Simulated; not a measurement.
Relaxations of different proposals for one formula. C4H12Si, drawn as CC[C@@H](C)[SiH3]. Multiplicity 1 throughout.

Atoms are numbered as in this geometry, which each start damages in one way:

```xyz
17

C     -1.8706     0.9443    -0.5480
C     -0.3430     0.8810    -0.5321
C      0.2003    -0.1532     0.4737
C     -0.1285    -1.5930     0.0622
Si     2.0662     0.0396     0.6331
H     -2.2645     1.1019     0.4785
H     -2.2992     0.0126    -0.9715
H     -2.1977     1.7928    -1.1853
H      0.0309     1.8915    -0.2556
H      0.0248     0.6521    -1.5565
H     -0.2345     0.0430     1.4778
H      0.3348    -2.3117     0.7717
H      0.2476    -1.8060    -0.9616
H     -1.2241    -1.7651     0.0883
H      2.5770    -0.9226     1.6206
H      2.3827     1.4056     1.0755
H      2.6979    -0.2127    -0.6706
```
Charge 0, spin multiplicity 1.

Method: PBE0/def2-TZVP, restricted as run.

```
                                          start  first stationary point                            final structure  point group  ΔE (kcal/mol)
-  --------------------------------------------  ----------------------  -----------------------------------------  -----------  -------------
A                all coordinates scaled by 0.85                 minimum                                 same bonds           C1           10.6
B                 bond C1-C2 stretched by 1.4 A                 minimum                                 same bonds           C1           10.6
C                all coordinates scaled by 1.40                 minimum                                 same bonds           C1           10.6
D                bond C4-H13 stretched by 0.5 A                 minimum                                 same bonds           C1           10.6
E  every atom displaced at random, sigma 0.10 A                 minimum                                 same bonds           C1           10.6
F             positions of C4 and Si5 exchanged                 minimum  same bonds, stereoisomer CC[C@H](C)[SiH3]           C1           10.5
G             positions of C2 and Si5 exchanged                 minimum                               C[SiH2]C(C)C           C1            0.0
```

ΔE is the electronic energy of the final structure above the lowest one found. Bonds are judged by distance (1.2 times the sum of covalent radii, 1.32 for bridging hydrogen, 1.5 where pieces are held stiffly; atoms across a flat four-ring of two O, N, S or halogen bridges, and doubly bridged s-block atoms, are not joined). An optimiser finds the nearest stationary point, so a lower structure may exist.
